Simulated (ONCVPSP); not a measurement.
## Pseudopotentials across the periodic table

Generated with ld1.x 7.5 (TM, RRKJ, ultrasoft, PAW), atompaw 4.2 or ONCVPSP 4.0.1. The cutoff is in Ry: for ld1.x and atompaw files where the sum of valence levels is converged to 10 mRy in a Bessel basis, for ONCV files where the hardest occupied wave has 1 mHa per electron of residual kinetic energy. The error is the largest all-electron minus pseudo excitation energy over each file’s own four to seven test configurations (ionisations up to +4, promotions, holes and added fractions of an electron), all of which were solved. The labels leave out finer settings (local radius, basis sizes, second energies), which also bear on the numbers. Spin-polarised tests are not counted. The rows are a selection from randomly drawn settings: files with unsolved tests, undetermined cutoffs or missed reference levels are left out.

A true bound ghost makes a file unfit for plane-wave use even where its test errors are small: the radial tests pick states by their node count and pass the ghost by.

```tsv
element	potential	cutoff (Ry)	largest error (meV)	bound ghosts
Li	ONCV, PBE, scalar-relativistic, rc 1.20/0.95/1.15 (spd), local smoothed, core correction no, reference 1s2 2s1, qcut 11.8/7.7/9, projectors 3/2/2	85	+827	none
Cr	ONCV, PBE, scalar-relativistic, rc 2.95/3.15/1.45 (spd), local smoothed, core correction yes, reference 3d5 4s0.5, qcut 1.7/2.6/9.7, projectors 2/1/2	76	-116	none
Nb	ONCV, PBE, scalar-relativistic, rc 2.10/1.20/1.75 (spd), local smoothed, core correction yes, reference 4s2 4p6 4d4.5 5s0.5, qcut 4.6/5.9/5.9, projectors 2/2/2	155	-1.3	none
Sb	ONCV, LDA (Perdew-Zunger), scalar-relativistic, rc 1.25/1.30/1.55 (spd), local smoothed, core correction yes, reference 4s2 4p6 4d10 5s2 5p3, qcut 10.9/12/8.9, projectors 2/2/2	83	-12	none
Pm	ONCV, LDA (Perdew-Wang 92), fully relativistic, rc 2.50/2.35/2.35 (spd), local smoothed, core correction yes, reference 5s2 5p6 5d2 6s1, qcut 4.8/6.5/4, projectors 3/1/2	22	-68	none
Hf	ONCV, PW91, scalar-relativistic, rc 2.95/1.90/2.05 (spd), local smoothed, core correction yes, reference 5p6 5d2 6s1.5, qcut 2/7.1/5.2, projectors 1/2/2	35	-39	s
At	ONCV, LDA (Perdew-Zunger), non-relativistic, rc 1.70/2.20 (sp), local smoothed, core correction yes, reference 6s2 6p5, qcut 3.7/4.3, projectors 2/2	75	-32	s
```

Task: Fill in the row for W: ONCV, PBE, scalar-relativistic, rc 1.80/1.45/1.75 (spd), local smoothed, core correction yes, reference 5s2 5p6 5d5 6s1, qcut 6/8.8/5.8, projectors 2/3/3.

Result: cutoff 55 Ry, largest error +1.7 meV, bound ghosts: none.

Task: Fill in the row for Br: ONCV, PBEsol, scalar-relativistic, rc 1.45/1.30/0.60 (spd), local smoothed, core correction no, reference 3d10 4s2 4p4.5, qcut 3.8/5.4/22.4, projectors 2/2/2.

Result: cutoff 459 Ry, largest error -751 meV, bound ghosts: s.

Task: Fill in the row for Es: ONCV, LDA (Perdew-Wang 92), scalar-relativistic, rc 2.10/2.35/4.00/1.60 (spdf), local smoothed, core correction no, reference 5f10 6s2 6p6 6d1 7s2, qcut 7.1/6.4/3.1/11.4, projectors 2/2/2/2.

Result: cutoff 98 Ry, largest error -118 meV, bound ghosts: none.

Time and hardware: 10 timed runs behind this needed 2.6 to 6.8 s of wall time each (median 3.6 s), on one thread (processor not recorded).
